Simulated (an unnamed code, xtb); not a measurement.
One start relaxed at several levels (xtb for GFN2-xTB, else the unnamed code in def2-TZVP with def2 ECPs; correlated levels with the program's default frozen cores; the unnamed code runs restricted): SnHCl3, start shape: tetrahedral.

```xyz
5

Sn     0.0458     0.0971     0.1022
H      0.5941     1.2593     1.3256
Cl    -0.3384     1.2925    -2.0773
Cl    -2.1010    -0.9706     0.8627
Cl     1.7996    -1.6783    -0.2131
```
Charge 0, spin multiplicity 1.

MP2 started from a stationary point reached with B3LYP (VWN5)-D3(BJ)/def2-TZVP with def2 ECPs. Bonds are judged by distance (1.2 times the sum of covalent radii, 1.32 for bridging hydrogen, 1.5 where pieces are held stiffly; atoms across a flat four-ring of two O, N, S or halogen bridges, and doubly bridged s-block atoms, are not joined).

| level | first stationary point | lowering from it (kcal/mol) | final structure | point group | Cl–Sn bonds (Å) | Sn–H bonds (Å) | lowest mode (cm⁻¹) | rough cost (core-s, shared machine) |
|---|---|---|---|---|---|---|---|---|
| GFN2-xTB | minimum | 0.0 | same bonds, tetrahedral | C3v | 2.303 | 1.742 | 95 | - |
| B3LYP (VWN5)-D3(BJ) | minimum | 0.0 | same bonds, tetrahedral | C3v | 2.322 | 1.697 | 107 | 70 |
| MP2 | minimum | 0.0 | same bonds, tetrahedral | C3v | [?] | [?] | [?] | 200 (from a pre-relaxed start) |

Question: Estimate the withheld MP2 entries.

Answer: 
- MP2, Cl–Sn bonds (Å): 2.287
- MP2, Sn–H bonds (Å): 1.675
- MP2, lowest mode (cm⁻¹): 113
